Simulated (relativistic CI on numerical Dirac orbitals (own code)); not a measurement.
# Radial parameters of Og CV

Method of calculation: Dirac-Coulomb-Breit CI, separate exchange-only KLI orbitals for each configuration, a model potential for QED, unscaled Slater integrals (own radial code, finite nucleus).

Slater integrals F^k, G^k are unscaled and averaged over j, outside the closed core [Ne]; ζ comes from projecting the Hamiltonian with its Breit term on Σ l·s of the shell.

- 3s²3p²: F^2(3p,3p) = 934390, ζ(3p) = 2.2106e+07 cm⁻¹; <r>(3p) = 0.09821, <r^2>(3p) = 0.01143 (bohr units).
- 3s²3p3d: ζ(3p) = 2.2112e+07, F^2(3p,3d) = 969280, G^1(3p,3d) = 1.0262e+06, G^3(3p,3d) = 680480, ζ(3d) = 2.2231e+06 cm⁻¹; <r>(3p) = 0.09821, <r^2>(3p) = 0.01143, <r>(3d) = 0.09205, <r^2>(3d) = 0.009798 (bohr units).
- 3s3p³: F^2(3p,3p) = 934370, G^1(3s,3p) = 1.2251e+06, ζ(3p) = 2.2114e+07 cm⁻¹; <r>(3s) = 0.09187, <r^2>(3s) = 0.009825, <r>(3p) = 0.09821, <r^2>(3p) = 0.01143 (bohr units).

Averages of the first 10 configurations, taken without configuration mixing, which lowers the lowest level and can move excited configurations by several eV; other configurations of the list can lie among them:

| Configuration | Parity | States | Average energy above the lowest level (eV) |
| --- | --- | --- | --- |
| 3s²3p² | even | 15 | 5463.1 |
| 3s²3p3d | odd | 60 | 7663.3 |
| 3s3p³ | odd | 40 | 8536.3 |
| 3s²3d² | even | 45 | 9879.8 |
| 3p⁴ | even | 15 | 11654.2 |
| 3s3p²3d | even | 300 | 10717.8 |
| 3p²3d² | even | 675 | 15996.1 |
| 3s3p3d² | odd | 540 | 12915.5 |
| 3p³3d | odd | 200 | 13817.0 |
| 3s²3d4s | even | 20 | 15507.1 |

Time and hardware: the run behind this took 0.93 s on one thread (processor not recorded).
